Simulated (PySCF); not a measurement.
Induced dipoles and field energies

Compound: C3H11FSi2.
Structure used (GFN2-xTB), in Å, numbered top down from 1:
```xyz
17
C3H11FSi2 angstrom
F      2.5370   -2.1602    0.0056
C      2.8517   -0.8604   -0.3436
Si     1.6036    0.3609    0.4519
C     -0.1540   -0.1578   -0.0460
C     -1.2307    0.7518    0.5488
Si    -2.9897    0.2050    0.0710
H      3.8740   -0.6902   -0.0002
H      2.8471   -0.8281   -1.4358
H      1.7716    0.3076    1.9074
H      1.9514    1.6956   -0.0521
H     -0.2517   -0.1611   -1.1346
H     -0.3332   -1.1861    0.2779
H     -1.0554    1.7768    0.2170
H     -1.1281    0.7663    1.6353
H     -3.1122    0.2114   -1.3893
H     -3.2250   -1.1500    0.5733
H     -3.9636    1.1305    0.6519
```

Level: B3LYP/def2-SVPD (PySCF); nuclei fixed, core orbitals frozen in the response. Permanent dipole (0.234, 1.554, -0.408) D (1 au = 2.5417 D). Static polarisability (au):

```
x   116.41  -3.38  -0.44
y    -3.38  85.35   2.67
z    -0.44   2.67  81.85
```

Only the terms in μ and α are kept: μ(F) = μ + αF and ΔE = −μ·F − ½ F·αF.

Task: A field of 0.005 au (0.257 V/Å) is applied along each axis in both senses. Find the induced dipole, the size of the total dipole and the two energy terms.

Result: 
| field along | induced x (D) | induced y (D) | induced z (D) | total size (D) | −μ·F (kJ/mol) | −½F·αF (kJ/mol) |
| --- | --- | --- | --- | --- | --- | --- |
| +x | 1.479 | -0.043 | -0.006 | 2.322 | -1.209 | -3.820 |
| −x | -1.479 | 0.043 | 0.006 | 2.065 | +1.209 | -3.820 |
| +y | -0.043 | 1.085 | 0.034 | 2.672 | -8.026 | -2.801 |
| −y | 0.043 | -1.085 | -0.034 | 0.702 | +8.026 | -2.801 |
| +z | -0.006 | 0.034 | 1.040 | 1.724 | +2.107 | -2.686 |
| −z | 0.006 | -0.034 | -1.040 | 2.113 | -2.107 | -2.686 |

Task: For the field (0.0025, -0.0005, -0.0025) au, what is the induced dipole, and what angle does it make with the field?

Result: αF = (0.747, -0.147, -0.526) D, at 9.8° to the field. The polarisability along this direction, F·αF/F², is 100.48 au, against a mean of 94.54 au.

Task: At what field along the permanent dipole would the induced dipole along it equal the permanent one, in this linear picture?

Result: The polarisability along the dipole is 83.59 au, so F = 0.6388 au / 83.59 au = 0.0076 au = 0.39 V/Å; higher-order terms are ignored.

Task: What field makes μF equal to kT at 100 K?

Result: kT = 0.3167 × 10⁻³ Eh, so F = 0.000496 au = 2.55 MV/cm.

Task: A unit point charge sits 15 Å away. Estimate the induction energy −αe²/2R⁴ with the mean polarisability, treating the molecule as a point.

Result: R = 28.35 bohr, so the energy is −94.5/(2 × 28.35⁴) Eh = -0.192 kJ/mol. The charge–dipole term at its most favourable orientation, −μe/R², is -2.09 kJ/mol.

One conformer (not necessarily the lowest) at the GFN2-xTB geometry, without solvent, vibrations or thermal averaging.

Run time: the TDDFT B3LYP/def2-SVPD run behind this (17 atoms in its input) took 51 s (wall time) on one thread of Arm Neoverse V1, with a peak memory of 0.88 GiB. The host was shared, so the time is rough.
